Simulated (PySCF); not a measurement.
The aim was a calculation of CdI2, triplet, at the geometry of the source list (a higher spin typed on purpose: for a closed-shell molecule this is an excited state) with M06 (PySCF).

Here is a job for PySCF.
```python
from pyscf import gto, scf, dft

mol = gto.Mole()
mol.atom = '''
    Cd   -0.000000   -0.000000    0.000000
    I    -0.237800    2.052000   -1.642800
    I     0.237800   -2.052000    1.642800
'''
mol.basis = '6-311g**'
mol.charge = 0
mol.spin = 2
mol.verbose = 4
mol.build()

mf = dft.UKS(mol)
mf.xc = 'm06'
mf.kernel()
```

The log (banner, timings and long lists left out):

```
Traceback (most recent call last):
  File "site-packages/pyscf/gto/basis/__init__.py", line 718, in load
  File "site-packages/pyscf/gto/basis/parse_nwchem.py", line 102, in load
pyscf.lib.exceptions.BasisNotFoundError: Basis set not found for Cd

During handling of the above exception, another exception occurred:

Traceback (most recent call last):
  File "site-packages/pyscf/gto/basis/__init__.py", line 737, in load
  File "site-packages/basis_set_exchange/api.py", line 246, in get_basis
KeyError: 'Element cd (Z=48) not found in basis 6-311g** version 0'

During handling of the above exception, another exception occurred:

Traceback (most recent call last):
  File "input.py", line 13, in <module>
    mol.build()
  File "site-packages/pyscf/gto/mole.py", line 2563, in build
  File "site-packages/pyscf/gto/mole.py", line 458, in format_basis
  File "site-packages/pyscf/gto/mole.py", line 493, in converter
  File "site-packages/pyscf/gto/mole.py", line 486, in load
  File "site-packages/pyscf/gto/basis/__init__.py", line 740, in load
pyscf.lib.exceptions.BasisNotFoundError: Basis set not found for Cd in 6-311g**
```

### Question
Find the mistake and give the fix.

### Answer
6-311G** has no functions for one of the elements. The program stops before any SCF cycle: `pyscf.lib.exceptions.BasisNotFoundError: Basis set not found for Cd in 6-311g**`. Mend: use a set that covers all elements, such as def2-SVP with its core potentials on Cd and I.
```diff
 '''
-mol.basis = '6-311g**'
+mol.basis = 'def2-svp'
+mol.ecp = {'Cd': 'def2-svp', 'I': 'def2-svp'}
 mol.charge = 0
```
The mended run converges to -763.27692 Eh.
